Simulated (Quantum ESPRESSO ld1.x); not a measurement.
U XXVII, configuration [Kr] 4d10 4f14 5s2 5p4.

Calculated with ld1.x of Quantum ESPRESSO 7.5: scalar-relativistic Kohn-Sham, LDA (Slater exchange, Perdew-Zunger correlation), spin-polarised, spherical densities, point nucleus; open shells are filled with parallel spins first.

Energy parts (eV):
part                      energy
total                  -753543.0
kinetic                 888417.2
electron-nucleus      -1864707.7
Hartree                 234491.6
exchange-correlation    -11744.2

Orbitals (lengths in bohr, moments of r in powers of bohr; r(max) is where P^2 peaks):
orbital	occ.	eigenvalue (eV)	<1/r>	<r>	r(max)
1s up	1	-116710	123.0	0.01364	0.0081
1s down	1	-116709	123.0	0.01364	0.0081
2s up	1	-22374.5	28.97	0.05729	0.048
2s down	1	-22374.1	28.97	0.05729	0.048
2p up	3	-18698.8	24.15	0.05340	0.041
2p down	3	-18698.3	24.15	0.05340	0.041
3s up	1	-6141.26	10.68	0.1477	0.136
3s down	1	-6140.81	10.68	0.1477	0.136
3p up	3	-5120.94	9.328	0.1520	0.140
3p down	3	-5120.46	9.328	0.1520	0.140
3d up	5	-4240.09	8.659	0.1381	0.114
3d down	5	-4239.63	8.659	0.1381	0.114
4s up	1	-2040.36	4.686	0.3185	0.303
4s down	1	-2039.63	4.687	0.3185	0.303
4p up	3	-1704.67	4.127	0.3424	0.323
4p down	3	-1703.86	4.128	0.3423	0.323
4d up	5	-1368.97	3.744	0.3534	0.326
4d down	5	-1368.06	3.746	0.3531	0.326
4f up	7	-1014.21	3.423	0.3451	0.282
4f down	7	-1013.25	3.426	0.3446	0.282
5s up	1	-907.365	2.264	0.6261	0.613
5s down	1	-903.691	2.268	0.6255	0.613
5p up	3	-789.443	2.026	0.6813	0.669
5p down	1	-785.548	2.027	0.6811	0.669

The highest occupied level is 5p down at -785.55 eV. Summed over all electrons, <r^2> = 7.799 bohr^2, which gives a Langevin (diamagnetic) susceptibility term of -6.18 x 10^-6 cm^3/mol. The density falls to 0.001 e/bohr^3 at r = 1.51 bohr.

Run time: the run behind this needed 0.8 s on one thread (processor not recorded).
